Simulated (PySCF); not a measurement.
Tm(NC)3 at several levels of theory

Computed with PySCF 2.14.0 (density fitting, no spin-orbit coupling) at the geometry relaxed with PBE0:

```xyz
7
Tm(NC)3 (singlet in the valence; each metal's 4f electrons, 12 of them, lie in its core potential, out of spins and levels)
Tm    0.0000    0.0000    0.0000
N     2.1618    0.0000    0.0000
C     3.3488    0.0000    0.0000
N    -1.0809    1.8722    0.0000
C    -1.6744    2.9001    0.0000
N    -1.0809   -1.8722    0.0000
C    -1.6744   -2.9001    0.0000
```

| level | basis | state | HOMO (eV) | gap (eV) | charge on Tm1 (e) | population of f-type functions on Tm1 (polarisation alone where 4f lies in the core) | dipole about the centre of mass (D) | largest force component (eV/Å) |
| --- | --- | --- | --- | --- | --- | --- | --- | --- |
| PBE0 | Tm lcecp-1-SVP with ECP58, N def2-SVP, C def2-SVP | singlet | -8.82 | 5.34 | 1.37 | 0.05 | 0.00 | 0.01 |
| HF | the same | singlet | -12.88 | 12.26 | 1.75 | 0.05 | 0.00 | 2.75 |
| CAM-B3LYP | the same | singlet | -10.34 | 7.66 | 1.30 | 0.05 | 0.00 | 0.54 |

In the lcecp rows the 4f levels are missing from HOMO and gap, and the state counts the valence alone.

Charges are Mulliken's, which hang on the basis. The relaxation used the grid (50, 194), these runs (75, 302) or, all-electron (x2c bases, spin-free X2C Hamiltonian), (99, 590).

What does PBE0 with Tm lcecp-1-TZVP with ECP58, N def2-TZVP, C def2-TZVP give here?

state singlet, HOMO (eV) -8.97, gap (eV) 5.47, charge on Tm1 (e) 1.84, population of f-type functions on Tm1 (polarisation alone where 4f lies in the core) 0.05, dipole about the centre of mass (D) 0.00, largest force component (eV/Å) 0.94. Time: 22 s on 2 threads of Arm Neoverse V2 (shared host), from free ions and atoms.

In the first row's basis the gap widens with exact exchange: 5.3 eV for PBE0 (a fixed share); 7.7 to 12.3 eV for CAM-B3LYP, Hartree–Fock (rising or full at long range).

An lcecp potential fixes the number of 4f electrons, so in runs with it no electron can move into or out of that shell.
